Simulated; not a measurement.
The multiplicity was assumed; other spin states weren't computed. def2 core potentials replace the inner electrons of Zr.

Computed with PBE-D3(BJ)/def2-SVP. No frequencies were computed at this level.

Input:
```yaml
crystal:
  periodic: [false, false, false]
  atoms:
    - { symbol: Zr, position_ang: [2.51279, 0.021615, 0.01062] }
    - { symbol: Zr, position_ang: [0.002452, 2.463709, 0.007263] }
    - { symbol: Zr, position_ang: [-0.003763, 0.016756, 2.504689] }
    - { symbol: Zr, position_ang: [-2.523089, 0.007984, 0.022174] }
    - { symbol: Zr, position_ang: [-0.005538, -2.464589, -0.03247] }
    - { symbol: Zr, position_ang: [0.022923, 0.021838, -2.482481] }
    - { symbol: O, position_ang: [1.38518, 1.348898, 1.353141] }
    - { symbol: H, position_ang: [1.920458, 1.93238, 1.916692] }
    - { symbol: O, position_ang: [1.161654, 1.10341, -1.152794] }
    - { symbol: O, position_ang: [1.125134, -1.139628, 1.149123] }
    - { symbol: O, position_ang: [1.355119, -1.375708, -1.348374] }
    - { symbol: H, position_ang: [1.956939, -1.921697, -1.946935] }
    - { symbol: O, position_ang: [-1.097974, 1.125931, 1.140095] }
    - { symbol: O, position_ang: [-1.403612, 1.392979, -1.372679] }
    - { symbol: H, position_ang: [-1.950689, 1.937713, -1.901946] }
    - { symbol: O, position_ang: [-1.371998, -1.374032, 1.373029] }
    - { symbol: H, position_ang: [-1.952499, -1.971175, 1.926562] }
    - { symbol: O, position_ang: [-1.147581, -1.141939, -1.162737] }
    - { symbol: O, position_ang: [3.512733, 1.9369, -0.012502] }
    - { symbol: O, position_ang: [1.928428, 3.494784, -0.028112] }
    - { symbol: C, position_ang: [3.137214, 3.136061, -0.005439] }
    - { symbol: C, position_ang: [4.243123, 4.232214, -0.017057] }
    - { symbol: H, position_ang: [4.781209, 4.176607, 0.941184] }
    - { symbol: H, position_ang: [3.762291, 5.255505, -0.069694] }
    - { symbol: H, position_ang: [4.87944, 4.130704, -0.840666] }
    - { symbol: O, position_ang: [3.520519, 0.010525, 1.963659] }
    - { symbol: O, position_ang: [1.931489, -0.012462, 3.49024] }
    - { symbol: C, position_ang: [3.139881, 0.000186, 3.140101] }
    - { symbol: C, position_ang: [4.213866, -0.012817, 4.229048] }
    - { symbol: H, position_ang: [4.258442, -0.948696, 4.74127] }
    - { symbol: H, position_ang: [4.007048, 0.781428, 4.985209] }
    - { symbol: H, position_ang: [5.25075, 0.18703, 3.791438] }
    - { symbol: O, position_ang: [3.494011, -1.958053, -0.003912] }
    - { symbol: O, position_ang: [1.944666, -3.504196, 0.000986] }
    - { symbol: C, position_ang: [3.122114, -3.135741, -0.006056] }
    - { symbol: C, position_ang: [4.20529, -4.218664, -0.024523] }
    - { symbol: H, position_ang: [3.862856, -5.151174, -0.467188] }
    - { symbol: H, position_ang: [4.545781, -4.469165, 1.036348] }
    - { symbol: H, position_ang: [5.103006, -3.882148, -0.576459] }
    - { symbol: O, position_ang: [3.553226, -0.009778, -1.980039] }
    - { symbol: O, position_ang: [1.932057, 0.007406, -3.518786] }
    - { symbol: C, position_ang: [3.139809, 0.001199, -3.140483] }
    - { symbol: C, position_ang: [4.202746, 0.018497, -4.197336] }
    - { symbol: H, position_ang: [4.732806, -0.962005, -4.258002] }
    - { symbol: H, position_ang: [4.985784, 0.784922, -4.032939] }
    - { symbol: H, position_ang: [3.799959, 0.205425, -5.216941] }
    - { symbol: O, position_ang: [-0.011436, 3.537427, 1.918655] }
    - { symbol: O, position_ang: [0.021983, 1.957203, 3.522242] }
    - { symbol: C, position_ang: [0.035284, 3.130356, 3.147378] }
    - { symbol: C, position_ang: [-0.019313, 4.219837, 4.226395] }
    - { symbol: H, position_ang: [-0.341174, 3.839334, 5.170856] }
    - { symbol: H, position_ang: [-0.6935, 5.066321, 3.922608] }
    - { symbol: H, position_ang: [1.018187, 4.631949, 4.359585] }
    - { symbol: O, position_ang: [-1.93219, 3.538849, 0.006538] }
    - { symbol: O, position_ang: [-3.510936, 1.947787, -0.055181] }
    - { symbol: C, position_ang: [-3.145273, 3.129646, 0.011928] }
    - { symbol: C, position_ang: [-4.185445, 4.224564, -0.035144] }
    - { symbol: H, position_ang: [-5.149481, 3.841971, 0.437485] }
    - { symbol: H, position_ang: [-4.472027, 4.520005, -1.00397] }
    - { symbol: H, position_ang: [-3.887205, 5.087646, 0.589148] }
    - { symbol: O, position_ang: [0.014811, 3.5079, -1.929421] }
    - { symbol: O, position_ang: [0.011072, 1.953996, -3.553473] }
    - { symbol: C, position_ang: [0.000721, 3.152506, -3.147713] }
    - { symbol: C, position_ang: [0.018112, 4.242277, -4.235425] }
    - { symbol: H, position_ang: [-0.326704, 5.182584, -3.80568] }
    - { symbol: H, position_ang: [-0.659063, 3.964525, -4.996901] }
    - { symbol: H, position_ang: [0.971219, 4.350412, -4.632386] }
    - { symbol: O, position_ang: [-1.967099, 0.022765, 3.548466] }
    - { symbol: O, position_ang: [-3.519185, 0.007462, 1.957935] }
    - { symbol: C, position_ang: [-3.145346, -0.01109, 3.108988] }
    - { symbol: C, position_ang: [-4.234933, 0.008998, 4.223735] }
    - { symbol: H, position_ang: [-4.717194, -0.968748, 4.230883] }
    - { symbol: H, position_ang: [-4.944505, 0.7408, 4.014009] }
    - { symbol: H, position_ang: [-3.767923, 0.188911, 5.188371] }
    - { symbol: O, position_ang: [-0.029305, -1.964171, 3.502787] }
    - { symbol: O, position_ang: [0.023501, -3.53205, 1.962461] }
    - { symbol: C, position_ang: [0.015834, -3.136596, 3.125322] }
    - { symbol: C, position_ang: [0.000402, -4.192567, 4.212636] }
    - { symbol: H, position_ang: [-0.346278, -5.136468, 3.815268] }
    - { symbol: H, position_ang: [-0.678202, -3.929941, 5.025075] }
    - { symbol: H, position_ang: [0.991126, -4.323348, 4.635032] }
    - { symbol: O, position_ang: [-3.528189, -1.942725, -0.012998] }
    - { symbol: O, position_ang: [-1.948822, -3.565652, -0.00511] }
    - { symbol: C, position_ang: [-3.135813, -3.149716, 0.004666] }
    - { symbol: C, position_ang: [-4.21281, -4.258118, -0.000908] }
    - { symbol: H, position_ang: [-4.16681, -4.814944, -0.923559] }
    - { symbol: H, position_ang: [-5.201824, -3.748634, 0.058447] }
    - { symbol: H, position_ang: [-4.10512, -4.90728, 0.851964] }
    - { symbol: O, position_ang: [-3.526547, 0.015539, -1.94846] }
    - { symbol: O, position_ang: [-1.969316, 0.003026, -3.546692] }
    - { symbol: C, position_ang: [-3.161213, 0.000655, -3.122699] }
    - { symbol: C, position_ang: [-4.219873, -0.013736, -4.228213] }
    - { symbol: H, position_ang: [-4.240169, -0.956695, -4.741168] }
    - { symbol: H, position_ang: [-4.06833, 0.803107, -4.941575] }
    - { symbol: H, position_ang: [-5.226342, 0.198406, -3.772399] }
    - { symbol: O, position_ang: [0.004296, -3.515186, -1.948957] }
    - { symbol: O, position_ang: [-0.009389, -1.937804, -3.52506] }
    - { symbol: C, position_ang: [-0.015234, -3.136738, -3.129995] }
    - { symbol: C, position_ang: [-0.033315, -4.26334, -4.200823] }
    - { symbol: H, position_ang: [-0.37121, -3.814954, -5.175784] }
    - { symbol: H, position_ang: [-0.702811, -5.032774, -3.971695] }
    - { symbol: H, position_ang: [1.014922, -4.631274, -4.361259] }
basis:
  gaussian: { orbitals: def2-svp }
hamiltonian:
  xc: pbe
  dispersion: d3bj
relax:
  max_steps: 150
  f_tol: 0.02
scf:
  lower_state_search: light
```

Output:

```
[...]
mean field -98626.33623162 eV, -3624.4510051803 hartree, gradient 3.6e-5 eV, S^2 0.000000; 0 other end points of the search recorded, 0 dependent functions left out
reference -98626.33639581 eV, -3624.4510112143 hartree; 256, 256 occupied and 914, 914 virtual orbitals, 12356 factors
relax step  17: F+E_penalty+E_count = -98631.59864000 eV  Δ(F+E_penalty+E_count) = -6.221e-4 eV  max|allowed force component| = 1.059e-1 eV/Å  Δτ_max = 0.0599 Å  (38 SCF iters, accepted)
these checks for a lower state are left out or cut short: starts, cluster_reference, orbital_swaps, neighbouring_geometries, increment
12356 factors; their error is unknown
1.04 GiB of the device are held for the grids
23.81 GiB of device memory are held for the factors and their scratch space
mean field -98626.33567251 eV, -3624.4509846333 hartree, gradient 3.6e-5 eV, S^2 0.000000; 0 other end points of the search recorded, 0 dependent functions left out
reference -98626.33583676 eV, -3624.4509906694 hartree; 256, 256 occupied and 914, 914 virtual orbitals, 12356 factors
relax step  18: F+E_penalty+E_count = -98631.59832487 eV  Δ(F+E_penalty+E_count) = +3.151e-4 eV  max|allowed force component| = 1.774e-1 eV/Å  Δτ_max = 0.0981 Å  (39 SCF iters, rejected (line search))
these checks for a lower state are left out or cut short: starts, cluster_reference, orbital_swaps, neighbouring_geometries, increment
12356 factors; their error is unknown
1.04 GiB of the device are held for the grids
23.81 GiB of device memory are held for the factors and their scratch space
mean field -98626.27143406 eV, -3624.4486239138 hartree, gradient 3.6e-5 eV, S^2 0.000000; 0 other end points of the search recorded, 0 dependent functions left out
reference -98626.27159836 eV, -3624.4486299518 hartree; 256, 256 occupied and 914, 914 virtual orbitals, 12356 factors
relax step  19: F+E_penalty+E_count = -98631.53412014 eV  Δ(F+E_penalty+E_count) = +6.452e-2 eV  max|allowed force component| = 8.640e-1 eV/Å  Δτ_max = 0.0490 Å  (39 SCF iters, rejected (line search))
these checks for a lower state are left out or cut short: starts, cluster_reference, orbital_swaps, neighbouring_geometries, increment
12356 factors; their error is unknown
1.04 GiB of the device are held for the grids
23.81 GiB of device memory are held for the factors and their scratch space
mean field evaluation 160: about -98626.8534 eV, gradient 1.1e-2 eV
mean field -98626.33836869 eV, -3624.4510837163 hartree, gradient 3.6e-5 eV, S^2 0.000000; 0 other end points of the search recorded, 0 dependent functions left out
reference -98626.33853294 eV, -3624.4510897521 hartree; 256, 256 occupied and 914, 914 virtual orbitals, 12356 factors
relax step  20: F+E_penalty+E_count = -98631.60094869 eV  Δ(F+E_penalty+E_count) = -2.309e-3 eV  max|allowed force component| = 1.375e-2 eV/Å  Δτ_max = 0.0245 Å  (40 SCF iters, accepted)
12356 factors; their error is unknown
1.04 GiB of the device are held for the grids
23.81 GiB of device memory are held for the factors and their scratch space
mean field evaluation 192: about -98626.3384 eV, gradient 4.7e-4 eV
mean field -98626.33836869 eV, -3624.4510837163 hartree, gradient 4.5e-5 eV, S^2 0.000000; 1 other end points of the search recorded, 0 dependent functions left out
reference -98626.33853294 eV, -3624.4510897522 hartree; 256, 256 occupied and 914, 914 virtual orbitals, 12356 factors
Total energy: -98631.60111294 eV, -3624.6444860001 hartree
Atom 0 at     2.491249     0.012405    -0.009995 Å, force    -0.000134     0.002451     0.000451 eV/Å
Atom 1 at    -0.018822     2.521196     0.006897 Å, force    -0.002845     0.002830     0.002976 eV/Å
Atom 2 at    -0.008140     0.006917     2.509586 Å, force    -0.000959    -0.000487    -0.000786 eV/Å
Atom 3 at    -2.527621     0.010561     0.011991 Å, force    -0.002199    -0.001597    -0.001389 eV/Å
Atom 4 at    -0.017084    -2.497550    -0.004857 Å, force     0.000352     0.000266    -0.001483 eV/Å
Atom 5 at    -0.029558     0.018030    -2.507483 Å, force     0.003485    -0.000320     0.000485 eV/Å
Atom 6 at     1.392610     1.413628     1.403305 Å, force     0.001503     0.001155    -0.000624 eV/Å
Atom 7 at     1.959065     1.971829     1.963466 Å, force    -0.000887    -0.001272    -0.000556 eV/Å
Atom 8 at     1.021141     1.058322    -1.044689 Å, force     0.001319    -0.003177    -0.001719 eV/Å
Atom 9 at     1.031513    -1.034746     1.038895 Å, force     0.000050    -0.000946     0.000717 eV/Å
Atom 10 at     1.381206    -1.389458    -1.413803 Å, force     0.000114    -0.000971    -0.001019 eV/Å
Atom 11 at     1.943760    -1.950962    -1.974578 Å, force    -0.000816     0.001070     0.001253 eV/Å
Atom 12 at    -1.056726     1.051418     1.049477 Å, force     0.001987    -0.000033     0.000948 eV/Å
Atom 13 at    -1.429642     1.419780    -1.394811 Å, force    -0.001055     0.001193     0.001055 eV/Å
Atom 14 at    -1.990964     1.981067    -1.957076 Å, force     0.000959    -0.001009     0.000431 eV/Å
Atom 15 at    -1.415625    -1.397551     1.408731 Å, force    -0.001347    -0.000443     0.000421 eV/Å
Atom 16 at    -1.973408    -1.963229     1.970163 Å, force     0.001426     0.000888    -0.000397 eV/Å
Atom 17 at    -1.065550    -1.030008    -1.040718 Å, force    -0.000115    -0.000733     0.000910 eV/Å
Atom 18 at     3.551441     1.975896    -0.065649 Å, force     0.002383    -0.007608    -0.000638 eV/Å
Atom 19 at     1.952255     3.581203    -0.066101 Å, force     0.004596    -0.001799    -0.002478 eV/Å
Atom 20 at     3.161907     3.188101    -0.136714 Å, force    -0.006009     0.010237     0.003492 eV/Å
Atom 21 at     4.236146     4.238478    -0.325820 Å, force     0.001948    -0.001172    -0.001371 eV/Å
Atom 22 at     5.037706     4.094703     0.424791 Å, force    -0.001420    -0.000128    -0.005366 eV/Å
Atom 23 at     3.816662     5.257377    -0.257263 Å, force     0.002310    -0.002370     0.000972 eV/Å
Atom 24 at     4.701821     4.093828    -1.321969 Å, force    -0.004271     0.002779     0.002586 eV/Å
Atom 25 at     3.558881    -0.059947     1.955782 Å, force     0.000310     0.004097     0.002714 eV/Å
Atom 26 at     1.961031    -0.054133     3.562621 Å, force    -0.003137     0.004749     0.001777 eV/Å
Atom 27 at     3.170403    -0.134609     3.167019 Å, force     0.003460    -0.013310    -0.004136 eV/Å
Atom 28 at     4.226052    -0.366422     4.227273 Å, force    -0.000425     0.003763    -0.000492 eV/Å
Atom 29 at     4.232819    -1.448103     4.476250 Å, force     0.000494     0.000663    -0.001938 eV/Å
Atom 30 at     3.971902     0.182148     5.153276 Å, force     0.000046    -0.001778     0.000689 eV/Å
Atom 31 at     5.228518    -0.085790     3.858114 Å, force    -0.000527     0.000928     0.001255 eV/Å
Atom 32 at     3.552476    -1.954838     0.043241 Å, force    -0.000016     0.001556     0.002609 eV/Å
Atom 33 at     1.950823    -3.557796     0.045392 Å, force    -0.002538    -0.000583     0.002521 eV/Å
Atom 34 at     3.161195    -3.165475     0.120179 Å, force     0.004628    -0.002917    -0.008094 eV/Å
Atom 35 at     4.220679    -4.222896     0.346826 Å, force    -0.002267     0.002127     0.002054 eV/Å
Atom 36 at     3.895706    -5.198770    -0.057109 Å, force    -0.000053     0.000004     0.000189 eV/Å
Atom 37 at     4.362194    -4.337001     1.441950 Å, force     0.000411    -0.000706     0.000284 eV/Å
Atom 38 at     5.187508    -3.909484    -0.087263 Å, force     0.000192     0.000190     0.000415 eV/Å
Atom 39 at     3.541362     0.079018    -1.979935 Å, force    -0.001468     0.002310    -0.001988 eV/Å
Atom 40 at     1.935067     0.085201    -3.578156 Å, force    -0.004917     0.003169    -0.000454 eV/Å
Atom 41 at     3.146700     0.150288    -3.190519 Å, force     0.007428    -0.008549     0.001480 eV/Å
Atom 42 at     4.219337     0.311360    -4.247538 Å, force     0.000490     0.001714     0.000522 eV/Å
Atom 43 at     4.904366    -0.559360    -4.210019 Å, force    -0.000450     0.004028     0.001494 eV/Å
Atom 44 at     4.829656     1.206079    -4.013699 Å, force    -0.002931    -0.000617    -0.002186 eV/Å
Atom 45 at     3.778015     0.401060    -5.255414 Å, force     0.001572    -0.001043     0.001655 eV/Å
Atom 46 at    -0.068570     3.576318     1.972852 Å, force     0.002121     0.001115    -0.004861 eV/Å
Atom 47 at    -0.071152     1.973264     3.573950 Å, force     0.001550     0.004709    -0.002225 eV/Å
Atom 48 at    -0.131346     3.185007     3.184841 Å, force    -0.005548    -0.005121     0.007351 eV/Å
Atom 49 at    -0.255988     4.259534     4.244556 Å, force     0.002703     0.000112    -0.000676 eV/Å
Atom 50 at    -0.518279     3.823566     5.224447 Å, force     0.001188     0.000413    -0.000659 eV/Å
Atom 51 at    -1.007786     5.009126     3.932056 Å, force    -0.000386    -0.002019     0.000629 eV/Å
Atom 52 at     0.714133     4.790860     4.331003 Å, force    -0.002379     0.001368    -0.000377 eV/Å
Atom 53 at    -1.985480     3.579339     0.081848 Å, force     0.002532     0.000718     0.002313 eV/Å
Atom 54 at    -3.587455     1.977097     0.086191 Å, force     0.000357     0.000659     0.002335 eV/Å
Atom 55 at    -3.196807     3.188574     0.150136 Å, force    -0.002823    -0.001431    -0.006102 eV/Å
Atom 56 at    -4.262368     4.257743     0.272670 Å, force     0.000344    -0.000180     0.001561 eV/Å
Atom 57 at    -5.176105     3.848004     0.739433 Å, force    -0.000154     0.000208    -0.000039 eV/Å
Atom 58 at    -4.525006     4.612997    -0.745597 Å, force     0.000598    -0.000022    -0.000136 eV/Å
Atom 59 at    -3.877093     5.124390     0.840442 Å, force    -0.000100    -0.000060     0.000314 eV/Å
Atom 60 at     0.035715     3.585907    -1.957141 Å, force    -0.002417    -0.000741     0.000959 eV/Å
Atom 61 at     0.029324     1.986910    -3.562714 Å, force    -0.002718    -0.001045     0.000355 eV/Å
Atom 62 at     0.108159     3.196666    -3.168737 Å, force     0.007482     0.003393    -0.001602 eV/Å
Atom 63 at     0.336551     4.254928    -4.226695 Å, force    -0.002971    -0.001447     0.001711 eV/Å
Atom 64 at    -0.028907     5.240010    -3.885035 Å, force    -0.000354     0.000225    -0.000363 eV/Å
Atom 65 at    -0.134315     3.960785    -5.182512 Å, force     0.000435    -0.000464    -0.000807 eV/Å
Atom 66 at     1.429898     4.334673    -4.401169 Å, force     0.000634     0.000014     0.000756 eV/Å
Atom 67 at    -1.973425     0.069109     3.577937 Å, force     0.001997     0.002220     0.000218 eV/Å
Atom 68 at    -3.578267     0.061372     1.978645 Å, force     0.000660     0.001621     0.000447 eV/Å
Atom 69 at    -3.185099     0.131320     3.190043 Å, force    -0.003742    -0.005419    -0.000324 eV/Å
Atom 70 at    -4.259397     0.287921     4.245498 Å, force    -0.000927     0.000508    -0.000286 eV/Å
Atom 71 at    -4.947375    -0.580068     4.199838 Å, force     0.000686     0.005340    -0.000958 eV/Å
Atom 72 at    -4.865242     1.186851     4.016050 Å, force     0.003858    -0.001174     0.002770 eV/Å
Atom 73 at    -3.820368     0.369798     5.255024 Å, force    -0.001981    -0.001244    -0.002170 eV/Å
Atom 74 at     0.059325    -1.960159     3.566342 Å, force     0.001141     0.003565     0.001676 eV/Å
Atom 75 at     0.060808    -3.560640     1.962124 Å, force     0.001408     0.000557     0.001991 eV/Å
Atom 76 at     0.141388    -3.169824     3.172379 Å, force    -0.005102    -0.005776    -0.002199 eV/Å
Atom 77 at     0.383107    -4.225203     4.230596 Å, force     0.000996     0.001825    -0.001966 eV/Å
Atom 78 at     0.033646    -5.215815     3.888383 Å, force    -0.000422     0.000029     0.000164 eV/Å
Atom 79 at    -0.094962    -3.937969     5.185038 Å, force     0.000608     0.000524     0.000548 eV/Å
Atom 80 at     1.476938    -4.287452     4.409438 Å, force     0.000327    -0.001155     0.000104 eV/Å
Atom 81 at    -3.585082    -1.960933    -0.056944 Å, force    -0.000736     0.002246     0.002466 eV/Å
Atom 82 at    -1.979414    -3.559707    -0.054978 Å, force    -0.000327    -0.000610     0.003244 eV/Å
Atom 83 at    -3.191609    -3.170420    -0.128755 Å, force     0.000897    -0.001941    -0.009303 eV/Å
Atom 84 at    -4.241806    -4.240197    -0.340376 Å, force    -0.000019    -0.000157     0.001724 eV/Å
Atom 85 at    -4.188487    -4.575094    -1.397032 Å, force    -0.001419     0.003268     0.002462 eV/Å
Atom 86 at    -5.255050    -3.850081    -0.138964 Å, force     0.001807    -0.002111     0.000854 eV/Å
Atom 87 at    -4.022471    -5.122300     0.290639 Å, force    -0.000531     0.000712    -0.003904 eV/Å
Atom 88 at    -3.596023    -0.047930    -1.951140 Å, force    -0.000152     0.004232     0.000981 eV/Å
Atom 89 at    -1.999304    -0.040522    -3.558981 Å, force    -0.000554     0.004799     0.000113 eV/Å
Atom 90 at    -3.208837    -0.118165    -3.163279 Å, force    -0.000283    -0.013752    -0.000638 eV/Å
Atom 91 at    -4.266514    -0.339872    -4.223294 Å, force     0.000506     0.003877     0.001080 eV/Å
Atom 92 at    -4.280111    -1.420734    -4.475299 Å, force    -0.000261     0.000242     0.002012 eV/Å
Atom 93 at    -4.010192     0.210359    -5.147681 Å, force     0.000239    -0.001741    -0.000839 eV/Å
Atom 94 at    -5.266751    -0.054324    -3.851883 Å, force     0.000352     0.000732    -0.001170 eV/Å
Atom 95 at    -0.089277    -3.551330    -1.974098 Å, force    -0.002571    -0.000999     0.002043 eV/Å
Atom 96 at    -0.097547    -1.947037    -3.574196 Å, force    -0.003096    -0.000524     0.000208 eV/Å
Atom 97 at    -0.159070    -3.158798    -3.185070 Å, force     0.008609     0.000921    -0.002685 eV/Å
Atom 98 at    -0.291160    -4.231633    -4.246006 Å, force    -0.002103     0.000477     0.000651 eV/Å
Atom 99 at    -0.578035    -3.795209    -5.218878 Å, force     0.000707    -0.000488     0.000316 eV/Å
Atom 100 at    -1.025193    -4.993664    -3.921946 Å, force    -0.000397     0.000724    -0.000772 eV/Å
Atom 101 at     0.684768    -4.747958    -4.355512 Å, force    -0.000945    -0.000333     0.001463 eV/Å
Dipole moment:     0.071050    -0.041147    -0.021074 e Å
```
